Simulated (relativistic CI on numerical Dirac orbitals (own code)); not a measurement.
Radial Dirac CI calculation of Cn III.

Command:

```sh
python run_levels.py task.json out
```

Input:

```
atom Cn  Z=112  charge=2  electrons=110
nucleus A=285  rms_radius_fm=6.0716
hamiltonian dirac-coulomb  breit=on  qed=on  c_scale=1
orbitals kli  potential=per-configuration
slater_scale 1
correlation none
mixing on
grid step=0.0125 r_max=107.9
scf mixing=0.4 start=green max_iterations=20 tolerance=2e-08 node_fill=0.05
configurations
  [Rn] 5f14 6d9 7s
  [Rn] 5f14 6d10
  [Rn] 5f14 6d8 7s2
end
```

Output:

```
SCF 1: [Rn] 5f14 6d9 7s
 iter      energy (Ha)   residual   last orbital (Ha)
    1    -47257.430363   3.39e+00     -2.13758
    2    -47319.028832   1.53e+00     -1.33703
    3    -47325.762635   5.56e-01     -1.15797
    4    -47326.779132   2.08e-01     -1.21226
    5    -47326.877867   3.55e-02     -1.20087
    6    -47326.896172   9.73e-03     -1.21069
    7    -47326.897199   2.81e-03     -1.21211
    8    -47326.897828   2.13e-04     -1.21328
    9    -47326.897936   2.18e-04     -1.21343
   10    -47326.897900   3.52e-06     -1.21338
   11    -47326.897900   3.01e-06     -1.21339
   12    -47326.897900   9.37e-08     -1.21339
   13    -47326.897900   7.16e-08     -1.21339
   14    -47326.897900   2.73e-09     -1.21339
SCF 2: [Rn] 5f14 6d10
 iter      energy (Ha)   residual   last orbital (Ha)
    1    -47256.213024   3.40e+00     -2.90694
    2    -47319.028084   1.53e+00     -1.44787
    3    -47325.760365   5.57e-01     -1.13818
    4    -47326.860835   1.48e-01     -1.18636
    5    -47326.898515   3.30e-02     -1.14341
    6    -47326.901680   1.44e-02     -1.12925
    7    -47326.907153   1.33e-02     -1.14140
    8    -47326.905570   2.79e-03     -1.13698
    9    -47326.905116   3.98e-05     -1.13561
   10    -47326.905106   8.24e-06     -1.13560
   11    -47326.905107   4.55e-07     -1.13561
   12    -47326.905107   1.53e-07     -1.13561
   13    -47326.905107   1.32e-09     -1.13561
SCF 3: [Rn] 5f14 6d8 7s2
 iter      energy (Ha)   residual   last orbital (Ha)
    1    -47258.560236   3.39e+00     -2.13758
    2    -47318.961160   1.53e+00     -1.35200
    3    -47325.723553   5.52e-01     -1.17430
    4    -47326.529117   3.19e-01     -1.22607
    5    -47326.834832   7.36e-02     -1.22531
    6    -47326.835506   1.76e-02     -1.20215
    7    -47326.838505   6.74e-03     -1.18648
    8    -47326.840082   5.84e-03     -1.18289
    9    -47326.840467   3.80e-03     -1.17751
   10    -47326.840269   1.84e-03     -1.17430
   11    -47326.840260   9.83e-04     -1.17256
   12    -47326.840249   1.21e-06     -1.17053
   13    -47326.840249   6.58e-07     -1.17053
   14    -47326.840249   3.02e-07     -1.17053
   15    -47326.840249   2.04e-08     -1.17053
   16    -47326.840249   4.19e-09     -1.17053
orbital energies (Ha): 5f5/2 -3.7455  5f7/2 -3.5170  6s -5.9243  6p1/2 -4.5218  6p3/2 -2.9157  6d3/2 -1.3291  6d5/2 -1.2002  7s -1.2134
configuration averages (Ha): Dirac-Coulomb, Breit, QED
  6d9 7s                      -47326.897900   79.702047   56.939566
  6d10                        -47326.905107   79.700451   56.936725
  6d8 7s2                     -47326.840249   79.703736   56.942569
levels: no., configuration, term, J, E (cm-1), weight
   1 6d9 7s                 3D   3                0.0  1.00
   2 6d9 7s                 1D   2              509.7  0.33
   3 6d8 7s2                3F   4             1281.6  0.92
   4 6d10                   1S   0             3978.7  0.80
   5 6d9 7s                 3D   2            12097.7  0.52
   6 6d8 7s2                3F   3            23774.7  1.00
   7 6d9 7s                 3D   1            24476.9  1.00
   8 6d8 7s2                3P   2            29016.1  0.54
   9 6d8 7s2                3P   0            29025.1  0.65
  10 6d8 7s2                3F   2            35191.9  0.49
  11 6d8 7s2                3P   1            36328.2  1.00
  12 6d8 7s2                1G   4            38578.8  0.92
  13 6d8 7s2                1D   2            56673.6  0.46
  14 6d8 7s2                1S   0            80932.1  0.69
lowest total energy -47190.316748 Ha
end: converged
```

Against the reference input this run has: iteration limit 20. The reference run ends at -47190.316748 Ha with Breit and QED terms. The change (iteration limit 20) leaves the energy and the levels as they were.

With so few configurations and no correlation, terms lie too far apart (by 10 to 50 % or more near neutrality), their order can be wrong, and levels of other configurations are missing. Terms and fine structure of an open d or f shell near neutrality can be off by tens of per cent either way.
